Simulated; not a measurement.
A set of 12 reactions (ligand exchange), with CCSD(T)/CBS values in kJ/mol:

```
                                                                      reaction      ΔE
`C[SiH2][SiH]([AlH2])Cl` + `OC(F)(F)F` → `C[SiH2]OC(F)(F)F` + `[AlH2][SiH2]Cl`   -88.5
                         `C[SiH2][GeH2][F]` + `BO` → `BO[SiH2]C` + `[F][GeH3]`   -74.8
                            `O[SiH2][SeH]` + `OC(O)F` → `O[SiH2]OC(O)F` + H₂Se   -44.9
                                 `C[Si]1(Cl)CO1` + H–F → `F[Si]1(Cl)CO1` + CH₄  -124.1
            `C=CSC[SiH3]` + `[OH][GeH2][OH]` → `[OH][GeH2][O][SiH3]` + `C=CSC`  -110.2
                                    `B[SiH](F)CC` + HBr → `CC[SiH](F)Br` + BH₃  -130.1
                                       `B[SiH2]OCC` + H₂S → `BS` + `CCO[SiH3]`  -125.6
         `CO[SiH](C)[SiH3]` + `O[Si](O)(O)O` → `CO[SiH](C)O[Si](O)(O)O` + SiH₄  -142.8
                          `B[SiH](F)[SiH2]N` + HBr → `N[SiH2][SiH](F)Br` + BH₃  -122.4
                                         `COB(S)Br` + CH₃OH → `COB(S)OC` + HBr   -48.2
      `[SiH3]S[CH2][GeH3]` + `N[SiH](O)F` → `O[SiH](F)[NH][GeH3]` + `CS[SiH3]`   -22.0
            `C[SiH2]N[SiH2]O` + `[OH][GeH3]` → `O[SiH2][O][GeH3]` + `C[SiH2]N`   -49.8
```

Program: an electronic-structure code. Geometries: PBE0-D4/def2-TZVP. ΔE: electronic, gas phase. CCSD(T)/CBS is the MP2 limit (def2-TZVPP, def2-QZVPP) plus CCSD(T) − MP2 in def2-TZVPP, frozen cores. This one scheme is used for every species. Functionals use def2-TZVPP. B3LYP here is the variant with VWN-RPA as its local correlation; programs differ in this. For Br, Ge, Se outer-core shells are correlated without core-valence functions, which leaves a few kJ/mol of doubt a bond. Scalar relativity is left out up to krypton. Each species was taken in one conformer, which may not be the lowest.

Q: Give the mean, mean absolute and largest difference (level minus CCSD(T)/CBS, kJ/mol) for: r2SCAN-D4, PBE0-D4, B3LYP-D4, ωB97M-V, PBE, HF/def2-TZVPP, MP2/def2-TZVPP, SCS-MP2/def2-TZVPP, CCSD(T)/def2-TZVPP, HF/def2-QZVPP, MP2/def2-QZVPP, HF/CBS(def2), MP2/CBS(def2), CCSD/CBS(def2). (An estimate is asked.)

A: Computed: 
| level | mean | mean absolute | largest |
| --- | --- | --- | --- |
| r2SCAN-D4 | 0.9 | 3.7 | 8.6 |
| PBE0-D4 | 8.1 | 8.2 | 18.8 |
| B3LYP-D4 | -1.4 | 3.2 | -6.4 |
| ωB97M-V | -2.5 | 2.6 | -5.4 |
| PBE | 12.4 | 12.8 | 28.4 |
| HF/def2-TZVPP | -16.8 | 17.1 | -27.9 |
| MP2/def2-TZVPP | -3.7 | 4.1 | -9.4 |
| SCS-MP2/def2-TZVPP | -6.3 | 6.3 | -10.3 |
| CCSD(T)/def2-TZVPP | -0.8 | 2.6 | 5.8 |
| HF/def2-QZVPP | -18.0 | 18.3 | -29.7 |
| MP2/def2-QZVPP | -3.6 | 4.7 | -11.3 |
| HF/CBS(def2) | -18.2 | 18.5 | -30.2 |
| MP2/CBS(def2) | -2.9 | 5.3 | -13.7 |
| CCSD/CBS(def2) | -1.8 | 2.3 | -4.1 |

The largest T1 diagnostic in the set is 0.015, for `BS` (customary mark 0.02).

CCSD(T)/CBS is a level of theory with its own doubt, and the functionals carry their triple-zeta basis error, so these figures describe this set and don't rank the functionals.

Wall times of runs on species here (2 to 19 atoms): PBE0-D4/def2-TZVPP single point (45 runs), 0.15 to 9.5 s each on 2 to 6 threads, plus one NVIDIA H100 GPU for 5 of the runs; r2SCAN-D4/def2-TZVPP single point (45 runs), 0.45 to 13 s each on 2 to 6 threads, plus one NVIDIA H100 GPU for 5 of the runs; wB97M-V/def2-TZVPP single point (45 runs), 0.55 to 33 s each on 2 to 6 threads, plus one NVIDIA H100 GPU for 5 of the runs; CCSD(T)/def2-QZVPP single point (13 runs), 0.75 to 87 s each on 2 to 4 threads, plus one NVIDIA H100 GPU for 2 of the runs; PBE0-D4/def2-TZVP relaxation (45 runs), 0.6 s to 2.6 min each on 2 to 6 threads, plus one NVIDIA H100 GPU for 7 of the runs; PBE0-D4/def2-TZVP vibrational analysis (31 runs), 1.2 s to 4.1 min each on 2 to 4 threads, plus one NVIDIA H100 GPU for one of the runs. They ran on various AMD EPYC, Arm Neoverse and Intel Xeon processors (where recorded). Some hosts and some GPUs were shared with other jobs. The program was a development build.
